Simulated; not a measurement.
Reaction (silylene formation by 1,1-elimination): `N=[C]([AlH2])[SiH3]` → `N=[CH][AlH2]` + `[SiH2]`

Program: an electronic-structure code. Geometries: PBE0-D4/def2-TZVP. ΔE: electronic, gas phase. CCSD(T)/CBS adds triple-zeta CCSD(T) − MP2 to the extrapolated MP2 energy (def2 sets, frozen cores). This one scheme is used for every species. Functionals use def2-TZVPP. Each species was taken in one conformer, which may not be the lowest.

```tsv
level	ΔE (eV)
PBE-D4	2.44
PBE-QIDH	2.50
BHLYP	2.25
CAM-B3LYP	2.28
LC-ωPBE	2.49
CCSD(T)/def2-TZVPP	2.27
HF/def2-QZVPP	2.06
HF/CBS(def2)	2.07
```

Question: What does CCSD(T)/CBS give? (Estimate.)

Answer: the program gave: +2.34 eV. The listed levels differ from it by 0.10, 0.16, -0.09, -0.06, 0.15, -0.07, -0.28, -0.27 eV.

Largest T1 diagnostic among the species: 0.014.

The D4 term adds +0.14 eV with B3LYP and +0.08 eV with PBE0; it sums over pairs of atoms, weighted by their polarisabilities, and B3LYP, whose exchange is more repulsive, gets the larger term. In def2-TZVPP, CCSD(T) changes the Hartree–Fock value by +0.21 eV (the triples alone add +0.07 eV) and MP2 changes it by +0.42 eV. From PBE to PBE0 (25 % exact exchange), in def2-TZVPP and without D4, ΔE moves by +0.05 eV.

B3LYP here is the variant with VWN-RPA as its local correlation; programs differ in this.

CCSD(T)/CBS has its own doubt, a few kJ/mol and more with outer-core shells, so smaller differences from it don't rank the levels.

Wall times of runs on species here (3 to 10 atoms): PBE0-D4/def2-TZVPP single point (3 runs), 0.25 to 3.4 s each; CCSD(T)/def2-QZVPP single point, 2.1 s; CCSD(T)/def2-TZVPP single point (3 runs), 0.35 to 73 s each; PBE0-D4/def2-TZVP vibrational analysis (3 runs), 0.9 s to 2.3 min each. They ran on 2 threads of Arm Neoverse V2 (where recorded). Some hosts were shared, so the times are rough. The program was a development build.
